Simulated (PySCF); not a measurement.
Po⁶⁴⁺: ionisation energy

Po⁶⁴⁺ [Ar] 3d2 [3d3/2^2, M_J = 2] → Po⁶⁵⁺ [Ar] 3d1 [3d3/2^1, M_J = 3/2], as a difference of total energies. Computed with PySCF 2.14 in an uncontracted even-tempered set (15 s from 21 bohr⁻², ratio 2.8; 13 p from 28 bohr⁻², ratio 2.8; 8 d from 28 bohr⁻², ratio 2.8; 3 f from 86 bohr⁻², ratio 3), with the two-component X2C-1e Hamiltonian. Correlated levels: [Ne] frozen; the 78 highest virtual spinors dropped. "Screened" scales the spin-orbit matrix elements by Boettger's factors to mimic the two-electron term; Breit and QED terms are absent.

```csv
method,ionisation energy (eV)
GHF (spin-free),7118.9
GMP2 (spin-free),7118.4
GHF (screened spin-orbit),7195.4
GMP2 (screened spin-orbit),7195.2
```

Breit and QED terms and the two-electron picture change are absent.

The spin-free rows relax to the high-spin LS determinant and lack the spin-orbit shift.

The labels give the starting determinants; with spin-orbit coupling the two ends relaxed to ⟨J²⟩ = 6.00, ⟨L²⟩ = 10.10, ⟨S²⟩ = 1.57 and ⟨J²⟩ = 3.75, ⟨L²⟩ = 6.10, ⟨S²⟩ = 0.85.

For comparison: 7191 ± 24 eV (theoretical estimate listed by NIST; NIST Atomic Spectra Database, ionization energies).
